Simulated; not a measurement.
Values are calculated unless marked as measured or tabulated.
Species: Nd+. Configuration: [Xe] 4f4 6s1 (the NIST ground configuration).

Code: a radial shooting solver on a logarithmic mesh with Libxc functionals. Model: Dirac Kohn-Sham, PBE, spin-unpolarised, spherical densities, point nucleus; open shells fill j = l - 1/2 first.

Energy parts (hartree):
total: -9629.6960
kinetic: 10386.0767
electron-nucleus: -23517.6269
Hartree: 3724.8411
exchange-correlation: -222.9869

Orbitals (lengths in bohr, moments of r in powers of bohr):
| orbital | occ. | eigenvalue (hartree) | <1/r> | <r^4> |
|---|---|---|---|---|
| 1s1/2 | 2 | -1593.780 | 66.06 | 1.526e-06 |
| 2s1/2 | 2 | -257.8375 | 15.64 | 0.0002479 |
| 2p1/2 | 2 | -243.9252 | 15.62 | 0.0001551 |
| 2p3/2 | 4 | -224.8124 | 14.03 | 0.0001966 |
| 3s1/2 | 2 | -56.09753 | 5.665 | 0.009926 |
| 3p1/2 | 2 | -50.16015 | 5.578 | 0.009164 |
| 3p3/2 | 4 | -46.34466 | 5.182 | 0.01096 |
| 3d3/2 | 4 | -36.01277 | 5.051 | 0.008218 |
| 3d5/2 | 6 | -35.18806 | 4.951 | 0.008687 |
| 4s1/2 | 2 | -11.32322 | 2.352 | 0.2526 |
| 4p1/2 | 2 | -9.08325 | 2.246 | 0.2940 |
| 4p3/2 | 4 | -8.25652 | 2.115 | 0.3506 |
| 4d3/2 | 4 | -4.57768 | 1.893 | 0.5346 |
| 4d5/2 | 6 | -4.43169 | 1.861 | 0.5663 |
| 4f5/2 | 4 | -0.28435 | 1.253 | 10.12 |
| 4f7/2 | 0 | -0.26954 | 1.236 | 11.30 |
| 5s1/2 | 2 | -1.70179 | 0.9009 | 8.868 |
| 5p1/2 | 2 | -1.10618 | 0.7897 | 15.35 |
| 5p3/2 | 4 | -0.99510 | 0.7431 | 19.05 |
| 6s1/2 | 1 | -0.30093 | 0.3130 | 491.8 |

The highest occupied level is 4f5/2 at -7.737 eV. Summed over all electrons, <r^2> = 60.98 bohr^2, which gives a Langevin (diamagnetic) susceptibility term of -48.3 x 10^-6 cm^3/mol. The density falls to 0.001 e/bohr^3 at r = 4.60 bohr.

The run behind this took 0.16 s of wall time on one thread (processor not recorded).
